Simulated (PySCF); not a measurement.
C3H2F2O2, SMILES C=C1OC(F)(F)O1.

Geometry optimised at TPSSh-D3(BJ)/def2-SVP. This is a generated structure with no PubChem entry under its InChIKey; it may be hypothetical.

Two levels are set side by side: PBE/def2-TZVP (PySCF) and ωB97X/def2-TZVP (PySCF). Same geometry, gas phase. Differences are taken from unrounded values.

```tsv
quantity	PBE
orbital gap (eV)	5.74
highest occupied level (eV)	-6.33
lowest empty level (eV)	-0.59
dipole moment (D)	1.05
mean polarisability (bohr³)	43.9
```

Question: These are the PBE values. What does ωB97X give? (An estimate is asked for; the answer gives what the named calculation found.)

Answer: 
```tsv
quantity	ωB97X	PBE minus ωB97X
orbital gap (eV)	12.65	-6.92
highest occupied level (eV)	-10.00	3.67
lowest empty level (eV)	2.65	-3.25
dipole moment (D)	1.27	-0.23
mean polarisability (bohr³)	42.5	1.4
```

Without exact exchange PBE keeps part of each electron's self-repulsion, which lifts occupied levels and narrows the gap. PBE's more diffuse valence density responds more strongly to a field. Differences between two approximate levels are no errors against the true value.

Rough cost on one machine, each run with all the roots and properties that it gave: ωB97X against PBE within a factor of 2.
